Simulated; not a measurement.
H4GeSSi, SMILES `[SiH3][Ge][SH]` (excited triplet) (charge 0, multiplicity 3). This triplet is an excited state, 1.25 eV above the relaxed singlet at the level frozen-core CCSD(T)/cc-pVTZ.

Cartesian coordinates (Å):
```xyz
7

Si    -1.2573     0.1769     0.1697
Ge     0.8506    -0.3054     1.2166
S      2.6428     0.2620     0.0326
H     -1.3605     1.6267    -0.1411
H     -2.2986    -0.2124     1.1533
H     -1.4161    -0.6130    -1.0800
H      2.8393    -0.9347    -0.5504
```
Charge 0, spin multiplicity 3.

Q: Give the natural occupations of the active orbitals, the CASSCF energy and the corrected energy for frozen-core SC-NEVPT2@CASSCF(6e,6o)/cc-pVTZ // PBE0-D3(BJ)/def2-TZVP.

A: 
```yaml
natural_occupations: 1.98, 1.97, 1.00, 1.00, 0.02, 0.02
CASSCF energy: -2764.2412 Ha
corrected_energy: -2764.6625 Ha
```
